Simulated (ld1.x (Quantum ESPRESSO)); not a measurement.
**Building the PAW potential for Np (BLYP, scalar-relativistic).**

ld1.x (Quantum ESPRESSO) 7.5 input, shortened:

```
&input
   title='Np', zed=93., rel=1, dft='BLYP', iswitch=3,
   config='[Rn] 5f4 6d1 7s2 7p0'
 /
 &inputp
   pseudotype=3, lpaw=.true., tm=.true., lloc=-1, rcloc=3.05,
   nlcc=.true., new_core_ps=.true., rcore=1.20,
   which_augfun='PSQ', rmatch_augfun_nc=.true.
 /
8
6S  1  0   2.00   0.00  1.80  2.40  0.0
7S  2  0   2.00   0.00  1.80  2.40  0.0
6P  2  1   6.00   0.00  2.35  2.95  0.0
7P  3  1   0.00   0.00  2.35  2.95  0.0
6D  3  2   1.00   0.00  2.85  3.55  0.0
6D  3  2   0.00   2.10  2.85  3.55  0.0
5F  4  3   4.00   0.00  1.55  1.65  0.0
5F  4  3   0.00   1.60  1.55  1.65  0.0
 &test
   configts(1)='5f4 6s2 6p6 6d1 7s2 7p0'
 /
```

What the tests gave:

| Item | Value |
| --- | --- |
| Cutoffs needed | 50 Ry and 80 Ry (the cutoffs (Ry, on a coarse ladder) from which the occupation-weighted sum of valence levels, in a spherical-Bessel basis at the reference potential, stays within 10 and 1 mRy of its value at 400 Ry) |
| Ghost test | no extra level below or beside the all-electron valence levels (s, p, d, f tested) (spherical-Bessel basis up to 400 Ry, 20 bohr box) |
| Configuration tests | test run stopped at test 1 of 7 (negative rho) |
| Lowest eigenvalue of the overlap operator | 0.02 (s channel) |
| Density cutoff estimated by the generator | 251 Ry |

Generation and tests took about 2.4 s on one core of a shared server CPU.
